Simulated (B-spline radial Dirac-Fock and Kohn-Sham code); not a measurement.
**X-ray scattering factor of Db³⁺**

System: the Db³⁺ ion, configuration 1s2 2s2 2p6 3s2 3p6 3d10 4s2 4p6 4d10 4f14 5s2 5p6 5d10 5f14 6s2 6p6 6d2 (predicted ground configuration).

The computed values come from an atomic code on a B-spline grid: configuration-average Dirac-Fock orbitals. f₀ is the Fourier transform of the spherical electron density, S the Waller-Hartree incoherent function, and s = sin θ/λ.

```
s (Å⁻¹)       f₀       S
      0  102.000   0.000
   0.05  101.090   0.972
    0.1   98.531   3.459
   0.15   94.748   6.611
    0.2   90.237   9.805
   0.25   85.428  12.806
    0.3   80.622  15.603
   0.35   76.010  18.248
    0.4   71.695  20.777
   0.45   67.721  23.200
    0.5   64.094  25.513
    0.6   57.804  29.820
    0.7   52.603  33.781
    0.8   48.259  37.457
    0.9   44.583  40.861
      1   41.431  44.013
    1.1   38.685  46.956
    1.2   36.249  49.718
    1.4   32.024  54.680
    1.6   28.368  58.805
    1.8   25.130  62.159
      2   22.301  64.967
    2.5   17.128  70.787
      3   14.225  75.719
    3.5   12.461  79.852
      4   11.021  83.132
      5    8.389  87.704
      6    6.476  90.779
```

f₀ starts at the number of electrons, 102, and has fallen to half at s ≈ 0.74 Å⁻¹. The sum of ⟨r²⟩ over the electrons is 50.21 bohr².
